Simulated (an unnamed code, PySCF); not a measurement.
Al2(mu-OMe)2(F)4 (C₂H₆Al₂F₄O₂), SMILES [O](C)[Al]([F])[F].[F][Al]([F])[O]C (of the two monomers; the molecule is their bridged dimer), neutral, multiplicity 1. Atoms are numbered in the order given.

```xyz
16

Al     1.3644    -0.1881    -0.0463
Al    -1.3683     0.1895     0.0381
O      0.1586     1.1901    -0.1283
C      0.3596     2.5755     0.1812
H      1.2957     2.6900     0.7464
H      0.4118     3.1586    -0.7496
H     -0.4747     2.9349     0.8005
F      2.3029    -0.0320     1.3174
F      2.1413    -0.5813    -1.4629
O     -0.1625    -1.1887     0.1201
C     -0.3636    -2.5742    -0.1892
H     -1.2997    -2.6888    -0.7543
H      0.4706    -2.9337    -0.8085
H     -0.4157    -3.1572     0.7417
F     -2.1452     0.5826     1.4547
F     -2.3069     0.0333    -1.3256
```

Coordinates come from a B3LYP-D3(BJ)/def2-SVP optimisation. The isomer is the one that the SMILES or the coordinates give; other isomers of the formula were not compared. The values are those of a single conformer.

Two levels are set side by side: PBE-D3(BJ)/def2-SVP (unnamed code) and B3LYP-D3(BJ)/def2-SVP (unnamed code). Each level has its own optimised geometry; the coordinates shown are those of the second. Frequencies come from the Hessian of PySCF at each geometry. Differences are taken from unrounded values.

```tsv
quantity	B3LYP-D3(BJ)	PBE-D3(BJ)	PBE-D3(BJ) minus B3LYP-D3(BJ)
mean bond length (Å)	1.542	1.552	0.010
bond Al1–Al2 (Å)	2.760	2.776	0.017
bond Al1–O3 (Å)	1.833	1.846	0.013
bond Al1–F8 (Å)	1.663	1.675	0.012
bond Al1–F9 (Å)	1.663	1.675	0.012
bond Al1–O10 (Å)	1.833	1.846	0.013
bond Al2–O3 (Å)	1.833	1.846	0.013
bond Al2–O10 (Å)	1.833	1.846	0.013
bond Al2–F15 (Å)	1.663	1.675	0.012
bond Al2–F16 (Å)	1.663	1.675	0.012
bond O3–C4 (Å)	1.434	1.439	0.005
bond O10–C11 (Å)	1.434	1.439	0.005
bond C4–H5 (Å)	1.099	1.108	0.008
bond C4–H6 (Å)	1.100	1.108	0.008
bond C4–H7 (Å)	1.099	1.108	0.008
bond C11–H12 (Å)	1.099	1.108	0.008
bond C11–H13 (Å)	1.099	1.108	0.008
highest harmonic wavenumber (cm⁻¹)	3147	3082	-65
mean harmonic wavenumber (cm⁻¹)	1029	1001	-28
zero-point energy (kcal/mol)	61.77	60.10	-1.67
```

GGA bonds tend to be longer and softer than those of functionals with exact exchange. Differences between two approximate levels are no errors against the true value.
